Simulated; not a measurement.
closo-1,2-C2B6 (C2H8B6). Charge 0, multiplicity 1. Geometry PBE-D4/def2-SVP, basis def2-TZVP.

```csv
atom,x (Å),y (Å),z (Å)
C1,-0.771,-0.374,-1.086
C2,-0.501,1.019,-0.790
B3,0.055,-0.336,1.534
B4,1.395,-0.398,0.604
B5,-1.227,0.132,0.499
B6,0.902,0.033,-0.979
B7,-0.063,-1.303,-0.003
B8,0.408,1.128,0.513
H9,-1.379,-0.694,-1.940
H10,-0.887,1.843,-1.401
H11,-0.103,-0.555,2.710
H12,2.536,-0.678,0.878
H13,-2.399,0.313,0.718
H14,1.525,0.130,-2.007
H15,-0.204,-2.496,-0.126
H16,0.714,2.238,0.878
```

| run | HOMO (eV) | LUMO (eV) |
| --- | --- | --- |
| A | -6.38 | -2.93 |
| B | -7.30 | -2.14 |
| C | -7.61 | -1.93 |
| D | -6.57 | -2.74 |
| E | -10.11 | 0.10 |
| F | -7.49 | -2.02 |

LC-ωPBE has ω = 0.4 bohr⁻¹. B3LYP takes the VWN-RPA correlation.

The runs used B3LYP, LC-ωPBE, PBE, PBE0, r2SCAN, r2SCAN0. Estimate which is which.

A PBE (0 % exact exchange); B B3LYP (20 % exact exchange); C r2SCAN0 (25 % exact exchange); D r2SCAN (0 % exact exchange); E LC-ωPBE (range-separated); F PBE0 (25 % exact exchange). Exact exchange lowers occupied and raises empty levels; among semilocal functionals meta-GGAs tend to open the gap a little, and such runs are hard to tell apart. The gap grows from 3.46 eV (PBE) to 10.21 eV (LC-ωPBE).

Run times: 6 timed runs behind this (inputs of 16 atoms) needed 11 to 21 s of wall time each (median 17 s), on 4 threads of Intel Xeon at 2.5 GHz. For example: PBE-D4/def2-TZVP single point, 11 s; LC-wPBE/def2-TZVP single point, 17 s. This isn't a like-for-like benchmark. The hosts were shared, so the times are rough. The program was a development build.
